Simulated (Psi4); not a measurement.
C2H4N (SMILES [CH-]1CN1), charge -1, singlet, at a GFN2-xTB geometry (a gas-phase anion, which may not be bound at this level), atoms displaced at random by about 0.02 Å a coordinate; PBE0/3-21G (Psi4).

Psi4 was given this input:
```
memory 2 GB

molecule mol {
-1 1
C    -0.129729   -0.399964    0.826686
N    -0.056334    0.842512    0.033757
C    -0.068672   -0.429714   -0.652604
H     0.906446    1.281257    0.028825
H    -0.955036   -0.596621   -1.295926
H     0.924444   -0.724908    1.246608
H     0.793833   -0.676579   -1.230340
}

set {
  basis 3-21g
  reference rks
  hess_update none
}

optimize('pbe0')
print_variables()
```

Output, abridged:

```
gradient() will perform analytic gradient computation.

   => Loading Basis Set <=

    Name: 3-21G
    Role: ORBITAL
    Keyword: BASIS

         ---------------------------------------------------------
                                   SCF
               by Justin Turney, Rob Parrish, Andy Simmonett
                          and Daniel G. A. Smith
                              RKS Reference
         ---------------------------------------------------------

  ==> Geometry <==

    Molecular point group: c1
    Full point group: C1

    Geometry (in Angstrom), charge = -1, multiplicity = 1:

       Center              X                  Y                   Z               Mass
    ------------   -----------------  -----------------  -----------------  -----------------
         C           -0.094355360044    -0.426588911790     0.795733595273    12.000000000000
         N           -0.020960360044     0.815887088210     0.002804595273    14.003074004430
         C           -0.033298360044    -0.456338911790    -0.683556404727    12.000000000000
         H            0.941819639956     1.254632088210    -0.002127404727     1.007825032230
         H           -0.919662360044    -0.623245911790    -1.326878404727     1.007825032230
         H            0.959817639956    -0.751532911790     1.215655595273     1.007825032230
         H            0.829206639956    -0.703203911790    -1.261292404727     1.007825032230

  Running in c1 symmetry.

  Rotational constants: A =      0.83176  B =      0.77493  C =      0.47876 [cm^-1]
  Rotational constants: A =  24935.44542  B =  23231.89089  C =  14352.80227 [MHz]
  Nuclear repulsion =   69.029542197289999

  Charge       = -1
  Multiplicity = 1
  Electrons    = 24
  Nalpha       = 12
  Nbeta        = 12

  ==> Algorithm <==

  SCF Algorithm Type is DF.
  DIIS enabled.
  MOM disabled.
  Fractional occupation disabled.
  Guess Type is SAD.
  Energy threshold   = 1.00e-08
  Density threshold  = 1.00e-08
  Integral threshold = 1.00e-12

  ==> Primary Basis <==

  Basis Set: 3-21G
    Blend: 3-21G
    Number of shells: 23
    Number of basis functions: 35
    Number of Cartesian functions: 35
    Spherical Harmonics?: false
    Max angular momentum: 1

  ==> DFT Potential <==

   => LibXC <=

    Version 7.1.2
    S. Lehtola, C. Steigemann, M. J. T. Oliveira, and M. A. L. Marques,  SoftwareX 7, 1–5 (2018) (10.1016/j.softx.2017.11.002)

   => Composite Functional: PBE0 <=

[...]
  @DF-RKS Final Energy:  -132.30236841744903
    Total Energy =                       -132.3023684174490313
  @DF-RKS Final Energy:  -132.30237730402263
    Total Energy =                       -132.3023773040226274
  @DF-RKS Final Energy:  -132.30238171334281
    Total Energy =                       -132.3023817133428111
  @DF-RKS Final Energy:  -132.30238546189020
    Total Energy =                       -132.3023854618901964
  @DF-RKS Final Energy:  -132.30238693740137
    Total Energy =                       -132.3023869374013657
  @DF-RKS Final Energy:  -132.30238869547966
    Total Energy =                       -132.3023886954796637
  @DF-RKS Final Energy:  -132.30238909512104
    Total Energy =                       -132.3023890951210433
[...]
	           D(4,2,3,7)     -12.10156       -0.00000       -0.00272     -12.10427
	           D(5,3,1,6)     156.06865        0.00001        0.23503     156.30368
	           D(6,1,3,7)       5.58049        0.00001        0.19753       5.77803
	-------------------------------------------------------------------------------

	                                 ==> Convergence Check <==

	Measures of convergence in internal coordinates in au.

	Criteria marked as inactive (o), active & met (*), and active & unmet ( ).

	----------------------------------------------------------------------------------------------
	   Step    Total Energy     Delta E     Max Force     RMS Force      Max Disp      RMS Disp
	----------------------------------------------------------------------------------------------
	  Convergence Criteria     1.00e-06 *    3.00e-04 *             o    1.20e-03 *             o
	----------------------------------------------------------------------------------------------
	    16    -132.30238910   -4.00e-07 *    2.62e-04 *    6.68e-05 o    4.10e-03      1.50e-03 o  ~
	----------------------------------------------------------------------------------------------

Next Geometry in Ang
	Fragment 1 (Ang)

	    C  -0.1161547205  -0.5120053480   0.8350683934
	    N  -0.0211021591   0.8920641224   0.0058049562
	    C  -0.0199214438  -0.4571686033  -0.7175227389
	    H   0.9834240300   1.1968529658  -0.0444314909
	    H  -0.9187085046  -0.6538394414  -1.3120040876
	    H   0.9532326741  -0.7264573966   1.1537406488
	    H   0.8962278037  -0.6957355234  -1.2804692786

    Final optimized geometry and variables:
    Molecular point group: c1
    Full point group: C1

    Geometry (in Angstrom), charge = -1, multiplicity = 1:

    C           -0.116347101351    -0.510697600762     0.835255367847
    N           -0.021149215812     0.892637073115     0.005620724594
    C           -0.019741245366    -0.456924259303    -0.717224907906
    H            0.983346362332     1.197659327754    -0.044417660711
    H           -0.918440890542    -0.654900714733    -1.311319495649
    H            0.952757795321    -0.728410367149     1.152126218890
    H            0.896571975176    -0.695652683391    -1.279853844552

  Variable Map:
  ----------------------------------------------------------------------------
[...]
  Array Variable Map:
  ----------------------------------------------------------------------------
[...]
Optimizer: Optimization complete!
```
